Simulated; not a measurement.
Reactions of `[Cl][GeH2][NH][SiH](Cl)Cl`.

Isolated molecules relaxed with PBE0-D4/def2-TZVP; ΔE leaves out vibrations. CBS: MP2 limit from def2 TZ/QZ plus the TZ coupled-cluster correction, frozen cores. This one scheme is used for every species. For Ge outer-core shells are correlated without core-valence functions, which leaves a few kJ/mol of doubt a bond. Scalar relativity is left out up to krypton. Each species was taken in one conformer, which may not be the lowest.

Order these by ΔE at CCSD(T)/CBS, lowest first. (Estimate.)
A. `[Cl][GeH2][NH][SiH](Cl)Cl` + `OC(F)(F)F` → `FC(F)(F)[O][GeH2][Cl]` + `N[SiH](Cl)Cl`
B. `[Cl][GeH2][NH][SiH](Cl)Cl` + `CCN` → `NC[SiH](Cl)Cl` + `C[NH][GeH2][Cl]`
C. `[Cl][GeH2][NH][SiH](Cl)Cl` + `[SiH3][GeH2][Cl]` → `[Cl][GeH2][GeH2][Cl]` + `[SiH3]N[SiH](Cl)Cl`
D. `[Cl][GeH2][NH][SiH](Cl)Cl` + `O[SiH](O)[SiH3]` → `[SiH3][GeH2][Cl]` + `O[SiH](O)N[SiH](Cl)Cl`
E. `[Cl][GeH2][NH][SiH](Cl)Cl` + `N[SiH](F)F` → `F[SiH](F)N[SiH](Cl)Cl` + `[NH2][GeH2][Cl]`
F. `[Cl][GeH2][NH][SiH](Cl)Cl` + CH₃SH → `C[S][GeH2][Cl]` + `N[SiH](Cl)Cl`
G. `[Cl][GeH2][NH][SiH](Cl)Cl` + H–F → `F[SiH](Cl)Cl` + `[NH2][GeH2][Cl]`
H. `[Cl][GeH2][NH][SiH](Cl)Cl` + `F[SiH](F)Cl` → `F[Si](F)(Cl)[SiH](Cl)Cl` + `[NH2][GeH2][Cl]`

D (-0.90 eV), G (-0.68 eV), C (-0.40 eV), F (-0.30 eV), A (-0.10 eV), E (+0.04 eV), H (+0.97 eV), B (+1.24 eV).

Largest T1 diagnostic: 0.013, for `O[SiH](O)[SiH3]`.

Wall-clock times of runs on species here: PBE0-D4/def2-TZVP vibrational analysis (15 runs), 1.2 s to 3.4 min each. They ran on 2 to 4 threads of various AMD EPYC, Arm Neoverse and Intel Xeon processors (where recorded), plus one NVIDIA H100 GPU for one of the runs. Some shared hosts and GPUs; development build.
